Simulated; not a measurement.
Species: Fr4+. Configuration: [Hg] 6p3.

Method: Dirac Kohn-Sham, PBEsol, spin-unpolarised, spherical densities, finite nucleus; open shells fill j = l - 1/2 first; Fermi nuclear charge, rms radius 5.6951 fm; computed with a radial shooting solver on a logarithmic mesh with Libxc functionals.

Energy parts (hartree):
part                       energy
total                 -24308.6833
kinetic                28936.5326
electron-nucleus      -61916.3541
Hartree                 9096.4546
exchange-correlation    -425.3164

Orbitals (lengths in bohr, moments of r in powers of bohr; r(max) is where P^2 peaks):
[
 {"orbital": "1s1/2", "occ.": "2", "eigenvalue (hartree)": "-3715.645", "r(max)": "0.008957", "<r>": "0.01481", "<r^2>": "0.0003059"},
 {"orbital": "2s1/2", "occ.": "2", "eigenvalue (hartree)": "-680.3356", "r(max)": "0.05279", "<r>": "0.06150", "<r^2>": "0.004548"},
 {"orbital": "2p1/2", "occ.": "2", "eigenvalue (hartree)": "-655.3665", "r(max)": "0.03816", "<r>": "0.05012", "<r^2>": "0.003166"},
 {"orbital": "2p3/2", "occ.": "4", "eigenvalue (hartree)": "-548.5270", "r(max)": "0.04647", "<r>": "0.05967", "<r^2>": "0.004338"},
 {"orbital": "3s1/2", "occ.": "2", "eigenvalue (hartree)": "-168.8917", "r(max)": "0.1487", "<r>": "0.1599", "<r^2>": "0.02941"},
 {"orbital": "3p1/2", "occ.": "2", "eigenvalue (hartree)": "-157.4523", "r(max)": "0.1380", "<r>": "0.1506", "<r^2>": "0.02655"},
 {"orbital": "3p3/2", "occ.": "4", "eigenvalue (hartree)": "-133.2125", "r(max)": "0.1546", "<r>": "0.1679", "<r^2>": "0.03277"},
 {"orbital": "3d3/2", "occ.": "4", "eigenvalue (hartree)": "-114.5369", "r(max)": "0.1195", "<r>": "0.1453", "<r^2>": "0.02478"},
 {"orbital": "3d5/2", "occ.": "6", "eigenvalue (hartree)": "-109.4831", "r(max)": "0.1239", "<r>": "0.1505", "<r^2>": "0.02645"},
 {"orbital": "4s1/2", "occ.": "2", "eigenvalue (hartree)": "-41.94756", "r(max)": "0.3323", "<r>": "0.3502", "<r^2>": "0.1386"},
 {"orbital": "4p1/2", "occ.": "2", "eigenvalue (hartree)": "-36.86814", "r(max)": "0.3288", "<r>": "0.3496", "<r^2>": "0.1392"},
 {"orbital": "4p3/2", "occ.": "4", "eigenvalue (hartree)": "-30.73197", "r(max)": "0.3618", "<r>": "0.3851", "<r^2>": "0.1685"},
 {"orbital": "4d3/2", "occ.": "4", "eigenvalue (hartree)": "-22.48605", "r(max)": "0.3509", "<r>": "0.3850", "<r^2>": "0.1711"},
 {"orbital": "4d5/2", "occ.": "6", "eigenvalue (hartree)": "-21.34392", "r(max)": "0.3607", "<r>": "0.3960", "<r^2>": "0.1807"},
 {"orbital": "4f5/2", "occ.": "6", "eigenvalue (hartree)": "-10.56031", "r(max)": "0.3120", "<r>": "0.3944", "<r^2>": "0.1838"},
 {"orbital": "4f7/2", "occ.": "8", "eigenvalue (hartree)": "-10.28013", "r(max)": "0.3163", "<r>": "0.4001", "<r^2>": "0.1891"},
 {"orbital": "5s1/2", "occ.": "2", "eigenvalue (hartree)": "-9.56360", "r(max)": "0.7049", "<r>": "0.7503", "<r^2>": "0.6298"},
 {"orbital": "5p1/2", "occ.": "2", "eigenvalue (hartree)": "-7.69269", "r(max)": "0.7308", "<r>": "0.7884", "<r^2>": "0.6988"},
 {"orbital": "5p3/2", "occ.": "4", "eigenvalue (hartree)": "-6.37164", "r(max)": "0.8040", "<r>": "0.8707", "<r^2>": "0.8520"},
 {"orbital": "5d3/2", "occ.": "4", "eigenvalue (hartree)": "-3.66042", "r(max)": "0.8923", "<r>": "1.010", "<r^2>": "1.163"},
 {"orbital": "5d5/2", "occ.": "6", "eigenvalue (hartree)": "-3.47548", "r(max)": "0.9182", "<r>": "1.042", "<r^2>": "1.237"},
 {"orbital": "6s1/2", "occ.": "2", "eigenvalue (hartree)": "-2.39911", "r(max)": "1.553", "<r>": "1.686", "<r^2>": "3.162"},
 {"orbital": "6p1/2", "occ.": "2", "eigenvalue (hartree)": "-1.88496", "r(max)": "1.710", "<r>": "1.878", "<r^2>": "3.936"},
 {"orbital": "6p3/2", "occ.": "1", "eigenvalue (hartree)": "-1.66559", "r(max)": "1.890", "<r>": "2.067", "<r^2>": "4.761"}
]

The highest occupied level is 6p3/2 at -45.323 eV. For comparison, the ionisation energy in NIST's Atomic Spectra Database is 50 eV (theoretical). In exact Kohn-Sham theory the highest level is minus the ionisation energy, but local and semilocal functionals leave it too shallow, through self-interaction and a potential that decays too fast; potentials with the right tail come closer. Summed over all electrons, <r^2> = 43.24 bohr^2, which gives a Langevin (diamagnetic) susceptibility term of -34.2 x 10^-6 cm^3/mol. The electron density at the nucleus is 4.081e+06 e/bohr^3. The density falls to 0.001 e/bohr^3 at r = 3.51 bohr.

Beside tabulated values, note that spin-unpolarised runs miss the spin-polarisation part of the exchange energy of open shells.

Run time: the calculation behind this needed 0.16 s of wall time on one thread (processor not recorded).
